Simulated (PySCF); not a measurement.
## Atomic charges by several schemes

Compound: C8H14OSi.
Structure used (GFN2-xTB), in Å, numbered top down from 1:
```xyz
24
C8H14OSi angstrom
C      4.2977   -0.6811    1.1875
C      3.1828   -0.4239    0.8181
Si     1.4651   -0.0125    0.2404
C      1.5441    1.2326   -1.1857
C      0.2220    0.2495    1.6708
C     -0.6377   -0.9271    1.1642
C     -1.9228   -0.4368    0.5132
O     -1.6031    0.4728   -0.5137
C     -2.7290    0.9866   -1.1652
C      0.3219   -1.5416    0.1244
H      5.2723   -0.9088    1.5133
H      0.5470    1.4800   -1.5314
H      2.1067    0.8259   -2.0199
H      2.0358    2.1469   -0.8690
H      0.6272    0.0589    2.6619
H     -0.3225    1.1884    1.7083
H     -0.9108   -1.6284    1.9571
H     -2.4872   -1.2888    0.0974
H     -2.5651    0.0545    1.2639
H     -3.3162    0.1890   -1.6400
H     -3.3826    1.5288   -0.4685
H     -2.3682    1.6724   -1.9301
H      0.7702   -2.4653    0.4834
H     -0.1593   -1.7523   -0.8261
```

Density: PBE0/pcSseg-1 (PySCF); schemes: Mulliken, IAO, Hirshfeld and ESP-fitted. One conformer (not necessarily the lowest) at the GFN2-xTB geometry, without solvent, vibrations or thermal averaging.

Q: What partial charge does each atom carry?

A: In e:

```
atom                  environment  Mulliken     IAO  Hirshfeld  ESP-fitted
  C1       terminal alkyne carbon    -0.227  -0.205     -0.099      -0.299
  C2                alkyne carbon    -0.171  -0.321     -0.159      -0.311
 Si3      four-coordinate silicon    +1.046  +1.055     +0.415      +1.014
  C4             Si-methyl carbon    -0.622  -0.713     -0.210      -0.906
  C5  sp3 carbon bound to silicon    -0.467  -0.553     -0.172      -0.776
  C6    four-membered-ring carbon    -0.302  -0.098     -0.028      +0.530
  C7   sp3 carbon bound to oxygen    +0.093  -0.043     +0.004      -0.415
  O8                 ether oxygen    -0.537  -0.395     -0.110      -0.035
  C9               methoxy carbon    -0.008  -0.197     -0.038      -0.345
 C10  sp3 carbon bound to silicon    -0.468  -0.553     -0.172      -0.758
 H11              alkyne hydrogen    +0.058  +0.199     +0.093      +0.286
 H12              methyl hydrogen    +0.159  +0.168     +0.038      +0.206
 H13              methyl hydrogen    +0.140  +0.159     +0.044      +0.223
 H14              methyl hydrogen    +0.140  +0.159     +0.044      +0.223
 H15           methylene hydrogen    +0.139  +0.150     +0.035      +0.176
 H16           methylene hydrogen    +0.133  +0.143     +0.028      +0.179
 H17             methine hydrogen    +0.122  +0.135     +0.041      -0.009
 H18           methylene hydrogen    +0.103  +0.111     +0.030      +0.134
 H19           methylene hydrogen    +0.102  +0.111     +0.030      +0.134
 H20              methyl hydrogen    +0.087  +0.121     +0.036      +0.133
 H21              methyl hydrogen    +0.087  +0.121     +0.036      +0.131
 H22              methyl hydrogen    +0.120  +0.154     +0.050      +0.140
 H23           methylene hydrogen    +0.139  +0.150     +0.035      +0.172
 H24           methylene hydrogen    +0.133  +0.143     +0.029      +0.170
```

Mean size of the charges over all atoms: ESP-fitted 0.321 e, IAO 0.256 e, Mulliken 0.233 e, Hirshfeld 0.082 e. Each set sums to the total charge, 0, to within 0.001 e. The Mulliken scheme counts on each atom the diagonal of the density matrix times the overlap matrix over that atom's basis functions.

Lowest charge. All schemes agree: Mulliken C4 (-0.622); IAO C4 (-0.713); Hirshfeld C4 (-0.210); ESP-fitted C4 (-0.906).

Highest charge. All schemes agree: Mulliken Si3 (+1.046); IAO Si3 (+1.055); Hirshfeld Si3 (+0.415); ESP-fitted Si3 (+1.014).

Q: Sum the charges by element, for elements with more than one atom.

A: 
```json
{"element": "C", "atoms": "8", "Mulliken": "-2.172", "IAO": "-2.683", "Hirshfeld": "-0.875", "ESP-fitted": "-3.280"}
{"element": "H", "atoms": "14", "Mulliken": "+1.662", "IAO": "+2.022", "Hirshfeld": "+0.569", "ESP-fitted": "+2.301"}
```

Q: How closely do the schemes follow one another over all atoms?

A: Correlation coefficient and root-mean-square difference: IAO with Hirshfeld 0.98, 0.229 e; Mulliken with IAO 0.97, 0.088 e; Mulliken with Hirshfeld 0.95, 0.217 e; IAO with ESP-fitted 0.89, 0.190 e; Hirshfeld with ESP-fitted 0.87, 0.320 e; Mulliken with ESP-fitted 0.77, 0.266 e.

Q: How many electrons does the IAO scheme count on C4?

A: Z − q = 6 − (-0.713) = 6.713.

Time and hardware: the PBE0/pcSseg-1 NMR shielding run behind this (24 atoms in its input) took 1.8 min of wall time on one thread of Intel Xeon at 2.7 GHz, with a peak memory of 1.2 GiB. The host was shared with other jobs, which can slow a run.
